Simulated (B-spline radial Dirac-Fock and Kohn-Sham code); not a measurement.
Ionisation of each subshell: Bk⁷⁵⁺

System: berkelium as Bk⁷⁵⁺, 1s2 2s2 2p6 3s2 3p6 3d4; nuclear rms radius 5.8153 fm (A = 247).

Input of the calculation (task.json; shells as n, l, electrons):

```json
{"items": [{
  "Z": 97,
  "q": 75,
  "cfg": [[1, 0, 2], [2, 0, 2], [2, 1, 6], [3, 0, 2], [3, 1, 6], [3, 2, 4]],
  "A": 247,
  "rrms": 5.8153,
  "do": ["binding"]
}]}
```

Command: `python xray_run.py task.json out`

Method: multi-electron Dirac-Fock with separately optimised hole states, Breit and Lamb-shift corrections added in first order. Computed with a radial B-spline solver. Correlation and solid-state effects are left out. Energies are counted from the vacuum level.

All terms are in eV, carry their sign (relaxation lowers the binding energy) and add up to the binding energy; ⟨r⟩ is the mean radius of the orbital in the initial state.

```
  subshell  −ε (Koopmans)  relaxation    Gaunt  retardation      QED  binding energy  ⟨r⟩ (bohr)
    K (1s)       138722.6      -50.30  -639.95        61.95  -310.50        137783.8       0.013
   L1 (2s)        31453.0      -14.18   -80.70         6.26   -54.09         31310.3       0.052
L2 (2p1/2)        30611.4      -18.56  -131.58        10.66    -6.08         30465.9       0.042
L3 (2p3/2)        25550.7      -13.63   -79.75        19.09    -7.78         25468.7       0.052
   M1 (3s)        12000.6       -2.02   -19.72         1.93   -13.97         11966.8       0.130
M2 (3p1/2)        11646.3       -2.61   -31.44         2.63    -2.20         11612.7       0.122
M3 (3p3/2)        10335.8       -1.81   -19.46         5.18    -2.58         10317.1       0.138
 M4,5 (3d)         9738.4       -2.47   -11.41         2.02     0.19          9726.8       0.123
```

For the deepest level, K (1s), the Breit terms make up -0.420 % of the binding energy, QED -0.225 % and orbital relaxation -0.037 %.

Spin-orbit splittings: 2p 4997.2 eV, 3p 1295.6 eV.

Going to the tabulated ground configuration of the next ion removes an electron from M4,5 (3d), computed at 9726.8 eV. NIST lists 9880 ± 100 eV as the ionisation energy of this species (theoretical), +153.23 eV from the computed value. Where a p, d or f shell is open in either ion the computed value averages over both j values and all terms, while the table refers to the lowest levels; that difference holds spin-orbit splitting (largest in heavy or highly charged ions), term energies where several electrons share open shells, and correlation, and it can reach 10 % or more.
